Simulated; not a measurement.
Energy profile

The step: C₂H₆Zn ([CH3][Zn][CH3]) + H₂S → CH₄SZn ([CH3][Zn][SH]) + CH₄; bonds formed: Zn1–S5, C2–H4; bonds broken: Zn1–C2, H4–S5 (atoms numbered as in the saddle structure below).

Zn1  (-0.220, -0.277, -0.047)
C2  (0.908, 1.195, 0.970)
C3  (-0.463, -2.190, -0.298)
H4  (-0.219, 1.563, -0.015)
S5  (-1.432, 1.675, -1.086)
H6  (1.916, 0.944, 0.626)
H7  (0.868, 2.287, 1.044)
H8  (0.772, 0.818, 1.988)
H9  (-1.480, -2.470, -0.015)
H10  (-0.326, -2.446, -1.351)
H11  (0.239, -2.776, 0.297)
H12  (-0.564, 1.678, -2.112)
(Å)

Electronic energies by CCSD(T) at an estimated basis limit (MP2 extrapolated from triple and quadruple zeta, plus CCSD(T) − MP2 in triple zeta), on PBE0-D4/def2-TZVP structures; C2H8SZn, singlet; no counterpoise correction. Basis: def2-TZVPP and def2-QZVPP; cores frozen in the correlated methods. The 3s and 3p shells of Cu and Zn are frozen; filled d shells are correlated. Extrapolation: Hartree–Fock as exp(−7.88 √X), correlation as X^−2.97.

(1) Give the profile in kcal/mol, counted from the separated reactants. (To be estimated.)

No T1 diagnostic of these runs exceeds 0.014.

Results:

(1) By the calculation:
| point | kcal/mol |
| --- | --- |
| separated: C2H6Zn (linked as [CH3][Zn][CH3]; Zn1, C2, C3, H6, H7, H8, H9, H10, H11; singlet) + H2S (H4, S5, H12; singlet) | 0.00 |
| start structure | -3.56 |
| saddle | 18.71 |
| end structure | -31.47 |
| separated: CH4SZn (linked as [CH3][Zn][SH]; Zn1, C3, S5, H9, H10, H11, H12; singlet) + CH4 (C2, H4, H6, H7, H8; singlet) | -29.81 |

Exchanges of this kind with a chalcogen hydride build sulfide and selenide films.

For scale, one of the runs: CCSD(T)/def2-TZVPP, 280 basis functions, launched by `dft run in.yaml --threads 8 --pin off --events-out ev --progress --plain --max-ram 19148MiB`. Time: 2.4 min of wall clock on 8 CPU threads of an Arm Neoverse V2; the host was shared. Peak host memory: 7.7 GiB.
